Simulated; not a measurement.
`OB[CH2][AlH2]` and `OBCS[SiH3]` differ in one atom or group.

PBE0-D4/def2-TZVP geometries, multiplicity 1. Each molecule was computed in one conformer, which needn't be the lowest.

```json
{"property": "HOMO energy (PBE0/def2-TZVPP) / eV", "`OB[CH2][AlH2]`": "-7.89"}
{"property": "LUMO energy (B3LYP/def2-TZVPP) / eV", "`OB[CH2][AlH2]`": "-1.65"}
{"property": "HOMO–LUMO gap (ωB97M-V/def2-TZVPP) / eV", "`OB[CH2][AlH2]`": "10.27"}
{"property": "HOMO energy (ωB97M-V/def2-TZVPP) / eV", "`OB[CH2][AlH2]`": "-10.09"}
{"property": "HOMO–LUMO gap (B3LYP/def2-TZVPP) / eV", "`OB[CH2][AlH2]`": "6.02"}
{"property": "LUMO energy (PBE/def2-TZVPP) / eV", "`OB[CH2][AlH2]`": "-2.22"}
```

Give the same properties after the change, and the shifts. (Best estimate.)

The calculation gave: 
```
                               property  `OBCS[SiH3]`  shift
     HOMO energy (PBE0/def2-TZVPP) / eV         -6.89   1.00
    LUMO energy (B3LYP/def2-TZVPP) / eV         -0.75   0.90
HOMO–LUMO gap (ωB97M-V/def2-TZVPP) / eV         10.46   0.19
  HOMO energy (ωB97M-V/def2-TZVPP) / eV         -9.08   1.01
  HOMO–LUMO gap (B3LYP/def2-TZVPP) / eV          5.90  -0.12
      LUMO energy (PBE/def2-TZVPP) / eV         -1.52   0.70
```

With PBE0 the HOMO rises by 1.00 eV and the LUMO rises by 0.90 eV, so the gap narrows by about 0.10 eV. PBE moves the HOMO by 0.97 eV and ωB97M-V by 1.01 eV. The zero-point energy changes by 38.5 kJ/mol with +6 modes.

B3LYP here is the variant with VWN-RPA as its local correlation; programs differ in this.

Positive LUMOs are unbound, so they and the gaps depend on the basis.

Wall times of runs on species here (10 to 12 atoms): PBE0-D4/def2-TZVPP single point (2 runs), 3.6 to 4.9 s each; B97M-V/def2-TZVPP single point (2 runs), 12 to 13 s each; wB97M-V/def2-TZVPP single point (2 runs), 14 to 15 s each; PBE0-D4/def2-TZVP relaxation (2 runs), 35 to 91 s each; PBE0-D4/def2-TZVP vibrational analysis (2 runs), 2.6 to 5.4 min each. They ran on 2 to 4 threads of Arm Neoverse V1 or Intel Xeon Platinum 8259CL. The hosts were shared with other jobs. The program was a development build.
